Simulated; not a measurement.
An input meant for C₄H₁₂CuPS⁻, that is Cu(PMe3)(SMe) with one electron more (charge -1, doublet).

```yaml
crystal:
  periodic: [false, false, false]
  atoms:
    - {symbol: Xx, position_ang: [0.750419, -1.943861, 1.559271]}
    - {symbol: C, position_ang: [1.221182, 0.885507, 1.584882]}
    - {symbol: C, position_ang: [-1.462937, -0.118207, 1.568919]}
    - {symbol: C, position_ang: [-0.529160, 1.217484, -3.935854]}
    - {symbol: Cu, position_ang: [0.175471, -0.380657, -1.384202]}
    - {symbol: P, position_ang: [0.172197, -0.387318, 0.775457]}
    - {symbol: S, position_ang: [0.195117, -0.422077, -3.526285]}
    - {symbol: H, position_ang: [0.718483, -1.874767, 2.658964]}
    - {symbol: H, position_ang: [1.781623, -2.155048, 1.238500]}
    - {symbol: H, position_ang: [0.114634, -2.779058, 1.229044]}
    - {symbol: H, position_ang: [2.266159, 0.753797, 1.266177]}
    - {symbol: H, position_ang: [0.894057, 1.886374, 1.264970]}
    - {symbol: H, position_ang: [1.163470, 0.818404, 2.683770]}
    - {symbol: H, position_ang: [-1.869840, 0.852599, 1.247858]}
    - {symbol: H, position_ang: [-2.161370, -0.902643, 1.240714]}
    - {symbol: H, position_ang: [-1.386521, -0.134104, 2.668582]}
    - {symbol: H, position_ang: [-1.555990, 1.327917, -3.553141]}
    - {symbol: H, position_ang: [-0.568747, 1.304792, -5.032969]}
    - {symbol: H, position_ang: [0.081743, 2.050865, -3.554647]}
basis:
  gaussian: {orbitals: def2-SVPD}
total_charge: -1
magnetization: {spin_polarized: true, initial_magnetization: 1}
hamiltonian: {xc: {name: PBE0}, dispersion: d4, pseudopotentials: {relativity: none}}
output: {forces: true}
```

```sh
$ dft run in.yaml --threads 4 --pin off --events-out ev --progress --plain --max-ram 4787MiB
```

Output, abridged:

```
Error: YAML parse error: error: line 4 column 16: `Xx` is not an element symbol (H … Og, case-exact)
 --> <input>:4:16
2 |   periodic: [false, false, false]
3 |   atoms:
4 |     - {symbol: Xx, position_ang: [0.750419, -1.943861, 1.559271]}
5 |     - {symbol: C, position_ang: [1.221182, 0.885507, 1.584882]}
6 |     - {symbol: C, position_ang: [-1.462937, -0.118207, 1.568919]}
```

(1) What is wrong with this run?

Results:

(1) An element symbol is wrong. The input was rejected before any iteration.

Run time: the calculation behind this (19 atoms in its input) lasted 0.05 s of wall time on 4 threads of Arm Neoverse V1. The host was shared, so the time is rough. The program was a development build.
